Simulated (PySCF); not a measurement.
A species of formula C8H14NP has this rotational fingerprint, computed with PBE0/pcSseg-1 in PySCF (dipole) on a GFN2-xTB geometry, gas phase:

| Quantity | Value |
| --- | --- |
| Rotational constants | A = 1543, B = 798.9, C = 621.8 MHz |
| Dipole components | \|μa\| = 0.45 D, \|μb\| = 0.06 D, \|μc\| = 1.31 D |
| Inertial defect | -147.30 u·Å² |
| κ | -0.62 |

Question: Which structure is it? (One computed conformer of each.)
A. `[CH3:1][CH:2]([CH3:3])[P:4]([CH2:5][C:6]#[N:7])[CH:8]1[CH2:9][CH2:10]1` with C1–C2–P4–C5 -73°, C2–P4–C5–C6 -167°, C2–P4–C8–C9 -105°
B. `[CH2:1]=[CH:2][C:3]1=[C:4]([CH3:5])[P:6]1[N:7]([CH3:8])[CH2:9][CH3:10]` with C1–C2–C3–C4 179°, C4–P6–N7–C8 84°, P6–N7–C9–C10 -82°
C. `[CH2:1]=[CH:2][C@@H:3]1[C@@H:4]([CH3:5])[P@@:6]1(=[NH:7])/[CH:8]=[CH:9]/[CH3:10]` with C1–C2–C3–C4 -145°, C4–P6–C8–C9 -145°
D. `[CH3:1][P:2]([CH2:3][C:4]#[N:5])[CH:6]1[CH2:7][CH2:8][CH2:9][CH2:10]1` with C1–P2–C3–C4 -56°, C1–P2–C6–C7 162°, P2–C6–C7–C8 142°, C6–C7–C8–C9 -39°, C7–C8–C9–C10 42°, C8–C9–C10–C6 -28°
E. `[CH:1]1=[CH:2][P:3]([N:4]2[CH2:5][CH2:6][CH2:7][CH2:8]2)[CH2:9][CH2:10]1` with C2–P3–N4–C5 -106°, C1–C2–P3–N4 -100°, P3–N4–C5–C6 97°, N4–C5–C6–C7 32°, C5–C6–C7–C8 -11°

Answer: B. It is C=CC1=C(C)P1N(C)CC, an asymmetric top, point group C1. The candidates at the same level (rigid rotor, commonest isotopes):

```csv
SMILES,A (MHz),B (MHz),C (MHz),μa (D),μb (D),μc (D),Δ (u·Å²),point group,rotor
CC(C)P(CC#N)C1CC1,1483,916.3,603.9,4.20,0.49,1.76,-55.46,C1,asymmetric top
C1=CP(N2CCCC2)CC1,2279,868.8,797.8,0.01,1.54,0.71,-169.96,C1,near-prolate asymmetric top
C=CC1=C(C)P1N(C)CC,1543,798.9,621.8,0.45,0.06,1.31,-147.30,C1,asymmetric top
CP(CC#N)C1CCCC1,1773,807.2,673.2,1.25,1.72,1.60,-160.42,C1,asymmetric top
C=C[C@@H]1[C@@H](C)[P@@]1(=N)/C=C/C,1711,630.5,586.7,2.08,1.05,2.77,-235.56,C1,near-prolate asymmetric top
```

`C1=CP(N2CCCC2)CC1` has A 48 % too high; `C=C[C@@H]1[C@@H](C)[P@@]1(=N)/C=C/C` has B 21 % too low; `CP(CC#N)C1CCCC1` has A 15 % too high; `CC(C)P(CC#N)C1CC1` has B 15 % too high. No structure here is proved a minimum.

Run times: 5 timed runs behind this (PBE0/pcSseg-1 NMR shielding; inputs of 24 atoms) needed 52 to 71 s of wall time each (median 60 s), on one thread of Arm Neoverse V1 or Arm Neoverse V2. The hosts were shared with other jobs.
